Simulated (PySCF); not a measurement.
Electron correlation in Np⁷⁸⁺ (neptunium, charge +78)

[Ne] 3s2 3p3, high-spin 4S determinant. All numbers are calculated (PySCF 2.14, scalar relativity by spin-free X2C-1e, in an uncontracted even-tempered set (16 s from 28 bohr⁻², ratio 2.5; 13 p from 37 bohr⁻², ratio 2.5; 4 d from 140 bohr⁻², ratio 2.7; 4 f from 210 bohr⁻², ratio 2.7)). Frozen: 1s2; 13 electrons correlated; the 18 highest virtual orbitals of each spin left out.

```json
{"level": "CCSD", "correlation energy (mhartree)": "-595.43"}
{"level": "(T)", "correlation energy (mhartree)": "-0.24"}
{"level": "CCSD(T)", "correlation energy (mhartree)": "-595.67"}
```

Diagnostics: T1 = 7.0e-05, D1 = 0.0002, largest double amplitude 0.010.

Is a single reference adequate?

Yes, within this model without spin-orbit coupling: T1 lies below 0.03 and no double amplitude reaches 0.07.

At this charge the one-electron X2C treatment keeps the bare 1/r₁₂, with no two-electron picture change or Breit term. The effect here is smaller than on the frozen 1s shell; and a scalar Hamiltonian misses the large spin-orbit splitting of the p shells.

Spin-orbit coupling is strong in this species, so the high-spin LS determinant is a model state.
